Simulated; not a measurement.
Reactions of CH7B2ClSi, SMILES `CBB([SiH3])Cl`.

Isolated molecules relaxed with PBE0-D4/def2-TZVP; ΔE leaves out vibrations. CBS: MP2 limit from def2 TZ/QZ plus the TZ coupled-cluster correction, frozen cores. This one scheme is used for every species, atoms too. DFT in def2-TZVPP. Open shells (•) are unrestricted, without spin–orbit coupling. Spin–orbit coupling would lower the free atoms: a little for B, C, Cl, Si. One conformer a species, not always the lowest.

```csv
reaction,ωB97M-V (kJ/mol),B2PLYP (kJ/mol)
`CBB([SiH3])Cl` + `O=CO` → `CBOC=O` + `[SiH3]BCl`,-118,-121
`CBB([SiH3])Cl` + H₂ → `[SiH3]BCl` + `BC`,-24,-28
`CBB([SiH3])Cl` + `CCS` → `CBSCC` + `[SiH3]BCl`,-106,-109
`CBB([SiH3])Cl` + H–F → `CBF` + `[SiH3]BCl`,-163,-167
`CBB([SiH3])Cl` + H₂O → `OB([SiH3])Cl` + `BC`,-153,-155
`CBB([SiH3])Cl` + HCl → `[SiH3]B(Cl)Cl` + `BC`,-98,-99
`CBB([SiH3])Cl` + CH₃OH → `COB([SiH3])Cl` + `BC`,-158,-160
`CBB([SiH3])Cl` → 2 B• + C• + Cl• + 7 H• + Si•,4124,4066
`CBB([SiH3])Cl` + NH₃ → `CBN` + `[SiH3]BCl`,-149,-152
`CBB([SiH3])Cl` + `OCF` → `OC(F)B([SiH3])Cl` + `BC`,3,7
```

**Question.** Give the CCSD(T)/CBS values in the same order. (Best estimate.)

**Answer.** Computed: -118, -21, -108, -153, -144, -94, -154, 4087, -144, 8 kJ/mol.

Largest T1 diagnostic: 0.016, for `O=CO`.

Wall-clock times of runs on species here (2 to 14 atoms): PBE0-D4/def2-TZVPP single point (20 runs), 0.05 to 4.9 s each; PBE0-D4/def2-TZVP vibrational analysis (16 runs), 0.15 s to 1.9 min each. They ran on 2 to 4 threads of various AMD EPYC, Arm Neoverse and Intel Xeon processors (where recorded). Some hosts were shared, so the times are rough. The program was a development build.
